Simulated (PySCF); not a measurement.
Species: Mo(NCMe)(CO)5, C7H3MoNO5 (singlet state).
SMILES: `CC#[N]->[Mo](<-[C-]#[O+])(<-[C-]#[O+])(<-[C-]#[O+])(<-[C-]#[O+])<-[C-]#[O+]`

The closed-shell ground state was solved at several levels (PySCF, density fitting, gas phase). Isolated species at its PBE0-D3(BJ)/def2-SVP geometry, gas phase. Atoms past krypton carry effective core potentials; spin–orbit coupling is left out.

| level | basis functions | HOMO (eV) | LUMO (eV) | gap (eV) | dipole (D) |
| --- | --- | --- | --- | --- | --- |
| PBE0/pcSseg-1 (def2-TZVP on Mo) | 276 | -6.27 | -1.55 | 4.72 | 8.00 |
| wB97X-D/pcSseg-1 (def2-TZVP on Mo) | 276 | -7.77 | 0.13 | 7.90 | 8.28 |

(1) Estimate the row for CAM-B3LYP/def2-SVPD, a basis of 333 functions; the other rows only guide the guess.

(2) Over all these levels, which gives the widest orbital gap and which the narrowest?

(3) How far do the dipole and the HOMO energy spread over the levels?

## Answers

(1) HOMO -7.24 eV, LUMO -0.57 eV, gap 6.67 eV, dipole 8.29 D.

(2) wB97X-D/pcSseg-1 (def2-TZVP on Mo) (range-separated hybrid) has the widest, 7.90 eV, and PBE0/pcSseg-1 (def2-TZVP on Mo) (global hybrid, 25 % exact exchange) the narrowest, 4.72 eV. The two share the basis. From the narrowest to the widest the HOMO moves by -1.50 eV and the LUMO by +1.68 eV.

(3) The dipole runs from 8.00 to 8.29 D (mean 8.19 D) and the HOMO from -7.77 to -6.27 eV.

Wall time of the runs with 17 atoms in the input: wB97X-D/pcSseg-1 Mo:def2-TZVP NMR shielding, 57 s; PBE0/pcSseg-1 Mo:def2-TZVP NMR shielding, 61 s; TDDFT CAM-B3LYP/def2-SVPD, 2 min. They ran on 2 threads of AMD EPYC 9R45. Each time covers all that its run computed. The hosts were shared with other jobs, which can slow a run.
